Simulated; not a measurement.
`F[SiH2]S[SiH2]F` + H₂ → `F[SiH2]S[SiH3]` + H–F at 700 K and 1 bar (hydrogenolysis of the Si–F bond).

Isolated molecules relaxed with PBE0-D4/def2-TZVP; ΔE leaves out vibrations. CBS: MP2 limit from def2 TZ/QZ plus the TZ coupled-cluster correction, frozen cores. This one scheme is used for every species. Each species was taken in one conformer, which may not be the lowest.

| species | CCSD(T)/CBS energy (Eh) | H − E (kJ/mol) | S (J/(mol·K)) |
| --- | --- | --- | --- |
| `F[SiH2]S[SiH2]F` | -1178.10660 | 192.1 | 483.4 |
| H₂ | -1.17544 | 46.8 | 155.3 |
| `F[SiH2]S[SiH3]` | -1078.84190 | 199.5 | 466.1 |
| H–F | -100.39570 | 45.2 | 198.5 |

H − E and S are ideal-gas, rigid-rotor, harmonic terms from PBE0-D4/def2-TZVP, for one conformer and one mirror image of each species. For small species the MP2-based limit differs from directly extrapolated CCSD(T) by up to some mEh (0.8 for H₂); such offsets cancel only in part. 1 Eh = 2625.50 kJ/mol, R = 8.31446 J/(mol·K).

Question: By hand: ΔE, ΔH, ΔS and ΔG.

Answer: ΔE = (-1078.84190) + (-100.39570) − (-1178.10660) − (-1.17544) = 0.04444 Eh = 116.7 kJ/mol. Δ(H − E) = 199.5 + 45.2 − 192.1 − 46.8 = 5.8, so ΔH = 122.5 kJ/mol. ΔS = 466.1 + 198.5 − 483.4 − 155.3 = 25.9 J/(mol·K). ΔG = 122.5 − 700 × (25.9)/1000 = 104.4 kJ/mol.

Question: By hand: the equilibrium constant, and the temperature at which ΔG would vanish if ΔH and ΔS stayed fixed.

Answer: log₁₀ K = −ΔG/(RT ln 10) = -7.8. ΔG = 0 at ΔH/ΔS = 4730 K, far beyond where these terms or the molecules hold.

ΔH outweighs TΔS. A doubt of 5 kJ/mol in ΔE shifts log₁₀ K by 0.4 here. Other conformers and mirror images would add mixing entropy, several J/(mol·K) or more a flexible species. Modes under 60 cm⁻¹, often nearly free rotors, make the harmonic entropy too high. These are equilibria of isolated gas molecules and say nothing of rates. Largest T1 diagnostic: 0.012 (customary marks: 0.02 for closed shells, 0.045 for open ones).

Wall times of runs on species here (2 to 9 atoms): PBE0-D4/def2-TZVP relaxation (4 runs), 0.15 s to 2 min each; PBE0-D4/def2-TZVP vibrational analysis (4 runs), 0.15 s to 8.5 min each. They ran on 2 to 4 threads of Arm Neoverse V2 (where recorded). Some hosts were shared, so the times are rough. The program was a development build.
